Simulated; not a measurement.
Question: The hassium ion Hs+, configuration [Rn] 5f13 6d5 7s1 7p2 (not the ground configuration). Calculated with a radial shooting solver on a logarithmic mesh with Libxc functionals: scalar-relativistic Kohn-Sham, PBE, spin-polarised, spherical densities, point nucleus; open shells are filled with parallel spins first (spin-orbit coupling, left out, can overturn this in heavy ions). Some entries of the table are withheld. Estimate them.

orbital,occ.,eigenvalue (hartree),r(max) (bohr),<r> (bohr)
1s up,1,-6437.926,0.005744,0.01044
1s down,1,-6437.925,0.005744,0.01044
2s up,1,-1288.198,0.03662,0.04387
2s down,1,-1288.191,0.03662,0.04387
2p up,3,-986.5790,0.03347,0.04359
2p down,3,-986.5723,0.03347,0.04359
3s up,1,-341.9987,0.1055,0.1142
3s down,1,-341.9875,0.1055,0.1142
3p up,3,-261.2264,0.1133,0.1232
3p down,3,-261.2141,0.1133,0.1232
3d up,5,-209.5484,0.09361,0.1133
3d down,5,-209.5360,0.09361,0.1133
4s up,1,-96.08197,0.2340,0.2441
4s down,1,-96.07048,0.2340,0.2441
4p up,3,-69.96648,0.2598,0.2720
4p down,3,-69.95663,0.2598,0.2720
4d up,5,-50.28028,0.2623,0.2808
4d down,5,-50.26881,0.2624,0.2808
4f up,7,-31.44637,0.2219,0.2679
4f down,7,-31.43210,0.2220,0.2679
5s up,1,-24.48468,0.4692,0.4858
5s down,1,-24.44801,0.4691,0.4857
5p up,3,-15.91215,0.5345,0.5595
5p down,3,-15.87180,0.5345,0.5594
5d up,5,-8.87050,0.5897,0.6350
5d down,5,-8.82775,0.5896,0.6345
6s up,1,-4.64284,0.9456,1.013
6s down,1,-4.56481,0.9430,1.007
6p up,3,-2.44123,1.150,(1)
5f up,7,-2.39345,(2),0.7901
5f down,6,-2.33764,(3),0.7847
6p down,3,-2.32238,1.142,(4)
6d up,5,-0.77895,1.514,1.804
7s up,1,(5),2.164,2.414
6d down,0,-0.62141,1.493,1.792
7s down,0,(6),2.172,2.422
7p up,2,-0.37259,2.932,3.348

Answer: 
(1) 6p up <r> (bohr): 1.268
(2) 5f up r(max) (bohr): 0.6663
(3) 5f down r(max) (bohr): 0.6656
(4) 6p down <r> (bohr): 1.255
(5) 7s up eigenvalue (hartree): -0.76407
(6) 7s down eigenvalue (hartree): -0.60385

The calculation behind this took 0.52 s of wall time on one thread (processor not recorded).
